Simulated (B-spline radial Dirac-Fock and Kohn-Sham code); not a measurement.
Core and valence levels of Mt¹⁰³⁺

System: meitnerium as Mt¹⁰³⁺, 1s2 2s2 2p2 (predicted ground configuration); nuclear rms radius 6.0196 fm (A = 277).

Input of the calculation (task.json; shells as n, l, electrons):

```json
{"items": [{
  "Z": 109,
  "q": 103,
  "cfg": [[1, 0, 2], [2, 0, 2], [2, 1, 2]],
  "A": 277,
  "rrms": 6.0196,
  "do": ["binding"]
}]}
```

Launch: `python xray_run.py task.json out`

The computed values come from an atomic code on a B-spline grid: multi-electron Dirac-Fock with separately optimised hole states, Breit and Lamb-shift corrections added in first order. The model has no electron correlation. Energies are counted from the vacuum level.

All terms are in eV, carry their sign (relaxation lowers the binding energy) and add up to the binding energy; ⟨r⟩ is the mean radius of the orbital in the initial state.

```tsv
subshell	−ε (Koopmans)	relaxation	Gaunt	retardation	QED	binding energy	⟨r⟩ (bohr)
K	194079.7	-18.31	-759.22	32.36	-483.47	192851.1	0.010
L1	49377.5	-1.77	-101.97	8.37	-95.99	49186.2	0.041
L2,3	42299.9	-1.68	-108.03	25.17	-18.08	42197.3	0.044
```

For the deepest level, K (1s), the Breit terms make up -0.377 % of the binding energy, QED -0.251 % and orbital relaxation -0.009 %.

Going to the tabulated ground configuration of the next ion removes an electron from L2,3 (2p), computed at 42197.3 eV. NIST lists 48500 ± 500 eV as the ionisation energy of this species (theoretical), +6302.73 eV from the computed value. Where a p, d or f shell is open in either ion the computed value averages over both j values and all terms, while the table refers to the lowest levels; that difference holds spin-orbit splitting (largest in heavy or highly charged ions), term energies where several electrons share open shells, and correlation, and it can reach 10 % or more.
